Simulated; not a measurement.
Ne V, configuration 1s1.5 2s2 2p2 3s0.5 (fractional occupations, a model configuration).

Calculated with a radial shooting solver on a logarithmic mesh with Libxc functionals: non-relativistic Kohn-Sham, r2SCAN, spin-polarised, spherical densities, point nucleus; open shells are filled with parallel spins first; meta-GGA in the generalised Kohn-Sham scheme.

Energy parts (eV):
total: -2816.572
kinetic: 2812.533
electron-nucleus: -6218.500
Hartree: 812.288
exchange-correlation: -222.894

Orbitals (lengths in bohr, moments of r in powers of bohr; r(90%) holds 90 % of the orbital's charge):
orbital  occ.  eigenvalue (eV)     <r>  r(90%)    <r^2>
1s up       1        -1022.274  0.1550   0.276  0.03231
1s down   0.5        -995.6238  0.1554   0.277  0.03245
2s up       1        -148.3265  0.7248    1.12   0.6192
2s down     1        -138.5417  0.7471    1.16   0.6579
2p up       2        -127.0894  0.6564    1.07   0.5288
2p down     0        -115.1806  0.6891    1.13   0.5830
3s up     0.5         -45.8307   2.024    2.93    4.627

The highest occupied level is 3s up at -45.831 eV. The configuration is held as typed, so some empty levels lie below it. Summed over all electrons, <r^2> = 4.697 bohr^2, which gives a Langevin (diamagnetic) susceptibility term of -3.72 x 10^-6 cm^3/mol. Virial ratio -V/T = 2.00144. The spin density at the nucleus is 157.3 e/bohr^3 (1s 152.9, 2s 2.3, 3s 2.1), a Fermi contact field of 8.25e+03 T.

The calculation behind this needed 0.09 s (wall time) on one thread (processor not recorded).
